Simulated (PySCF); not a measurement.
The multiplicity was assumed; other spin states weren't computed. The geometry has D3d symmetry (within 0.05 Å) and had no frequency check at the DFT level, so a distortion to lower symmetry isn't ruled out.

B3LYP has the VWN-RPA correlation part, as in Gaussian. 

```xyz
12

Al     1.6992    -0.0024     0.8905
N      0.9585     1.6545     1.0242
Al    -0.8474     1.4706     0.8940
N     -1.9121     0.0004     1.0242
Al    -0.8498    -1.4713     0.8906
N      0.9558    -1.6585     1.0203
N      1.9121    -0.0004    -1.0243
Al     0.8498     1.4713    -0.8906
N     -0.9558     1.6585    -1.0203
Al    -1.6992     0.0024    -0.8905
N     -0.9584    -1.6545    -1.0242
Al     0.8474    -1.4706    -0.8940
```

Charge 0, multiplicity 1.

Task: Give the Mulliken and meta-Löwdin atomic charges from B3LYP-D3(BJ)/def2-SVP // PBE0-D3(BJ)/def2-SVP in PySCF 2.14.0.

Result: 
```tsv
atom	Mulliken (e)	meta-Löwdin (e)
Al1	0.64	0.85
N2	-0.64	-0.85
Al3	0.64	0.85
N4	-0.64	-0.85
Al5	0.64	0.85
N6	-0.64	-0.85
N7	-0.64	-0.85
Al8	0.64	0.85
N9	-0.64	-0.85
Al10	0.64	0.85
N11	-0.64	-0.85
Al12	0.64	0.85
```
